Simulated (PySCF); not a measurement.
# Polarisability and C₆ of Np⁵¹⁺ (neptunium, charge +51)

[Kr] 4d6, high-spin 5D determinant. Calculation: PySCF 2.14, in an even-tempered Gaussian basis (18 s from 6.9 bohr⁻², ratio 2.5; 14 p from 9 bohr⁻², ratio 2.5; 8 d from 9 bohr⁻², ratio 2.5; 4 f from 40 bohr⁻², ratio 2.7; 3 g from 60 bohr⁻², ratio 2.7); the spin-free X2C one-electron Hamiltonian (Gaussian nucleus). Coupled (time-dependent) response in atomic units; α is the mean over directions.

| method | mean α (bohr³) | α xx, yy, zz | C₆ (like pair) | S(−4) |
| --- | --- | --- | --- | --- |
| PBE0 | 0.01067 | 0.01008, 0.01008, 0.01184 | 0.002024 | 3.407e-05 |

S(−4) is the Cauchy moment in α(ω) = α(0) + S(−4) ω² + …

Spin-orbit coupling is absent.

α(iu) at PBE0:

```
u (hartree)  α(iu) (bohr³)
          0        0.01067
       2.00        0.01054
       4.00        0.01016
       8.00       0.008975
       12.0       0.007662
       16.0       0.006511
       20.0       0.005579
       30.0       0.004010
       40.0       0.003090
       60.0       0.002094
        100       0.001246
```

A single London oscillator, α(iu) = α/(1 + u²/ω²), gives C₆ = (3/4) ω α². Matching the computed C₆ needs ω = 4 × 0.002024 / (3 × 0.01067²) = 23.7 hartree.

For an ion, C₆ is the dispersion term alone; charge-induced terms of lower order in 1/R come first.

The components differ because the open shell of this determinant is not spherical; for a pure term their mean is the scalar polarisability.

Spin-orbit coupling is strong in this species (close to jj coupling), so the high-spin LS determinant is a model state, not a physical level.
